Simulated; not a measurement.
PBE against PBE0 for F2H4OSi2 (SMILES O[Si@@H](F)[SiH2]F), multiplicity 1. Each level is taken at its own relaxed geometries (where no basis is named, def2-TZVP; DFT functionals carry a dispersion term only where D3 is named).

The structure compared is the lowest at PBE0 among those that both levels reach and that pass the checks made (modes over 15 cm⁻¹, clear bonding, no singlet with degenerate open orbitals and, where defined, T1 under 0.022 for singlets or 0.03 for open shells and <S²> within 0.1 of the pure value). Its geometry at PBE0:

```xyz
9

O     -0.3783     0.1317    -1.9847
Si     0.5012    -0.5308    -0.7771
F      2.0322    -0.0715    -0.8734
Si    -0.3339     0.1782     1.3115
F     -0.8465     1.6932     1.1097
H     -0.6265     1.0555    -1.9160
H      0.4695    -1.9929    -1.0005
H     -1.5005    -0.6392     1.7364
H      0.6826     0.1758     2.3940
```
Charge 0, spin multiplicity 1.

```
quantity                                                                                                                        PBE   PBE0  PBE − PBE0
----------------------------------------------------------------------------------------------------------------------------  -----  -----  ----------
O[Si@@H](F)[SiH2]F (C1) above O[Si@@H](F)[SiH2]F (C1) [another conformation, F–Si–Si–F torsions 62° against 86°] (kcal/mol)     0.8    0.5        +0.3
O[Si@@H](F)[SiH2]F (C1) above O[Si@@H](F)[SiH2]F (C1) [another conformation, F–Si–Si–F torsions 178° against 86°] (kcal/mol)    0.2    0.2         0.0
mean F–Si bond (Å)                                                                                                            1.627  1.607      +0.020
mean O–H bond (Å)                                                                                                             0.971  0.959      +0.012
mean O–Si bond (Å)                                                                                                            1.653  1.634      +0.019
mean Si–H bond (Å)                                                                                                            1.494  1.484      +0.010
mean Si–Si bond (Å)                                                                                                           2.369  2.358      +0.010
highest mode (cm⁻¹)                                                                                                            3750   3912        -163
harmonic zero-point energy (kcal/mol)                                                                                         28.16  29.21       -1.05
```

Energy differences are electronic, without zero-point terms. The ab initio and DFT runs are restricted. Only some starts were tried; other isomers or loose complexes may lie lower. Modes are matched by rank, not by symmetry. 

PBE0 is itself an approximate functional, so these are differences between two approximations. Differences are taken before rounding.
Bonds are judged by distance (1.2 times the sum of covalent radii, 1.32 for bridging hydrogen, 1.5 where pieces are held stiffly; atoms across a flat four-ring of two O, N, S or halogen bridges, and doubly bridged s-block atoms, are not joined).
